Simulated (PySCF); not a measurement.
# 31P chemical shifts

Theory: PBE0/pcSseg-1 with gauge-including orbitals, coordinates at the GFN2-xTB level, in PySCF 2.14 (one averaged value for each set of equivalent atoms, single conformer, non-relativistic, isolated molecule).

Shieldings were converted by a linear fit to measured shifts: 31P: δ = 270.09 − 0.828σ (rms 18.1 ppm, 64 shifts vs H3PO4, solution or neat liquid). A few per cent of atoms miss by over 2 rms, more outside the fitted compound classes.

Question: Give the 31P shifts of `Cc1pcnn1CC(C)C`, `C=CC1=C(C)[P@@H](=O)C(C)=C1F`, `C=C[P@@]1(=O)C(F)=CC(C)=C1C`, `CP1(=O)CC1`.

Answer: 
```json
{"compound": "Cc1pcnn1CC(C)C", "environment": "phosphorus bonded to 2 C, in a 5-membered ring", "δ (ppm)": "106.6"}
{"compound": "C=CC1=C(C)[P@@H](=O)C(C)=C1F", "environment": "phosphorus bonded to 2 C, O, H, in a 5-membered ring", "δ (ppm)": "-4.4"}
{"compound": "C=C[P@@]1(=O)C(F)=CC(C)=C1C", "environment": "phosphorus bonded to 3 C, O, in a 5-membered ring", "δ (ppm)": "6.0"}
{"compound": "CP1(=O)CC1", "environment": "phosphorus bonded to 3 C, O, in a 3-membered ring", "δ (ppm)": "-61.5"}
```

Question: Order these by 31P shift, lowest first.
A. CC(C)(C)Cn1cpcn1
B. C[C@@H]1C[P@@H]1=O
C. O=[PH]1CCC1
D. CCn1cpc(N(C)C)c1
E. [SiH3]c1cncpc1

Answer: B (-72.9 ppm, phosphorus bonded to 2 C, O, H, in a 3-membered ring), C (0.2 ppm, phosphorus bonded to 2 C, O, H, in a 4-membered ring), D (73.7 ppm, phosphorus bonded to 2 C, in a 5-membered ring), A (97.8 ppm, phosphorus bonded to 2 C, in a 5-membered ring), E (184.4 ppm, phosphorus bonded to 2 C, in a 6-membered ring).

Run times: 9 timed runs behind this (PBE0/pcSseg-1 NMR shielding; inputs of 12 to 23 atoms) took 10 s to 1.7 min of wall time each (median 57 s), on one thread of various Arm Neoverse and Intel Xeon processors (where recorded). Some hosts were shared with other jobs.
